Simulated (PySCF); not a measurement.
**Electron correlation in U⁶⁺ (uranium, charge +6)**

Starting occupation: [Rn]. All numbers are calculated (PySCF 2.14, X2C-1e with screened-nucleus spin-orbit coupling, Gaussian nucleus, in dyall-v2z with one added diffuse shell each of s, p, d, f, g type (27s24p18d13f3g, 307 functions)). Frozen: [Xe] 4f14; 18 electrons correlated; the 212 highest virtual spinors left out.

MP2 pair energies summed by pair of shells (mhartree):

| pair | energy | share (%) |
| --- | --- | --- |
| 5d3/2-5d5/2 | -145.74 | 20.3 |
| 5d5/2-5d5/2 | -108.32 | 15.1 |
| 5d5/2-6p3/2 | -83.94 | 11.7 |
| 6p3/2-6p3/2 | -55.74 | 7.8 |
| 5d3/2-6p3/2 | -51.47 | 7.2 |
| 6p1/2-6p3/2 | -47.96 | 6.7 |
| 5d3/2-5d3/2 | -47.09 | 6.6 |
| 5d5/2-6p1/2 | -44.86 | 6.3 |
| 5d3/2-6p1/2 | -29.86 | 4.2 |
| 5d5/2-6s1/2 | -29.41 | 4.1 |
| 6p3/2-6s1/2 | -23.59 | 3.3 |
| 5d3/2-6s1/2 | -18.78 | 2.6 |
| 6p1/2-6p1/2 | -12.36 | 1.7 |
| 6p1/2-6s1/2 | -11.93 | 1.7 |
| 6s1/2-6s1/2 | -6.10 | 0.9 |

Total MP2 correlation energy: -717.14 mhartree.

The virtual space was cut to 106 spinors, which keep -691.47 of the -717.14 mhartree of MP2 correlation.

```tsv
level	correlation energy (mhartree)
CCSD	-641.36
(T)	-11.74
CCSD(T)	-653.10
```

Diagnostics: T1 = 0.0021, largest double amplitude 0.035.

Task: Is a single reference adequate?

Result: Yes: T1 lies below 0.03 and no double amplitude reaches 0.07.

The coupled-cluster values are those of the cut space; adding the MP2 remainder, -25.67 mhartree, estimates the full space.

This basis was not built for core-valence correlation, so the inner-shell part is incomplete.

Run times: of two timed runs behind this, the shorter took 74 s of wall time and the longer 13 min, on 8 threads of Intel Xeon Platinum 8488C. The hosts were shared with other jobs, which can slow a run. Work shared with other runs, such as the integrals, isn't counted.
